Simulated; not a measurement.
The same path of C3H10OSi (15 atoms, charge 0, multiplicity 1) was run twice with different band settings. Lost on the way: Si1–H2, C4–H5. Made: Si1–C4, H2–H5.

Theory: RKS BHLYP-D4/6-31G* in the program.

Relaxed end points:

```xyz
15
Properties=species:S:1:pos:R:3
Si 0.129 0.334 -0.408
H 1.327 0.302 -1.288
O 0.616 0.094 1.154
C 1.369 -1.014 1.565
H 2.278 -1.124 0.972
C -1.049 -1.011 -0.963
C -0.679 2.013 -0.460
H 0.797 -1.939 1.493
H 1.654 -0.870 2.602
H -1.955 -1.014 -0.360
H -0.600 -2.000 -0.893
H -1.341 -0.860 -2.002
H -1.553 2.042 0.187
H 0.008 2.787 -0.127
H -1.001 2.261 -1.470
```

```xyz
15
Properties=species:S:1:pos:R:3
Si -0.444 -0.018 0.345
H 2.835 0.030 -1.574
O -0.751 -0.259 1.961
C 0.637 -0.655 1.650
H 2.529 -0.099 -0.917
C -1.295 -1.158 -0.853
C -0.331 1.747 -0.231
H 0.806 -1.713 1.809
H 1.364 -0.037 2.163
H -1.310 -2.173 -0.466
H -0.791 -1.167 -1.818
H -2.325 -0.848 -1.023
H -1.320 2.179 -0.370
H 0.197 2.350 0.503
H 0.198 1.821 -1.179
```

Common settings: movable images 7; climbing image yes; spring 5.0 eV/Å²; optimiser quadratic models (default); start path through a guess of the saddle point; end points relaxed.

| run | force threshold | iteration limit |
| --- | --- | --- |
| 1 | 0.05 eV/Å | 59 |
| 2 | 0.2 eV/Å | 60 |

(1) What does each run give, and how far can it be trusted?

Answers

(1) Run 1: converged after 18 iterations, highest image 4.411 eV above the first end. Beside the main top the profile has a ripple of under 15 meV (maxima at images 1, 5), which may be a very shallow well or noise. Neighbouring images differ by up to 3.9 eV, so the band resolves the path poorly. A vibrational analysis at the climbing image gives one clearly imaginary mode, 1759i cm⁻¹: a first-order saddle point.
Run 2: converged after 17 iterations, highest image 4.422 eV above the first end. The threshold of 0.2 eV/Å is loose, so the images may lie well off the minimum-energy path. The profile has 2 maxima (images 2, 5) with wells between them (image 3): this band takes more than one step, which may be the mechanism or a detour left from its start path. Neighbouring images differ by up to 3.9 eV, so the band resolves the path poorly. The order of the stationary point at the top wasn't checked.
The orbitals stay closed-shell, which can raise the energy where a bond breaks towards radicals; this wasn't checked here.

Wall times: BHLYP-D4/6-31G* relaxation (2 runs, 15 atoms), 31 to 44 s each; BHLYP-D4/6-31G* vibrational analysis, 2.9 min; BHLYP-D4/6-31G* path search (2 runs, 15 atoms), 5 to 5.9 min each. They ran on 2 threads of AMD EPYC 7R43 (Zen 3). Launch command: `dft run input.yaml --threads 2 --pin off --max-ram 3072MiB --backend cpu --events-out ev --progress --plain --runs-dir out`. Each time covers all that its run computed. The hosts were shared, so the times are rough. The program was a development build.
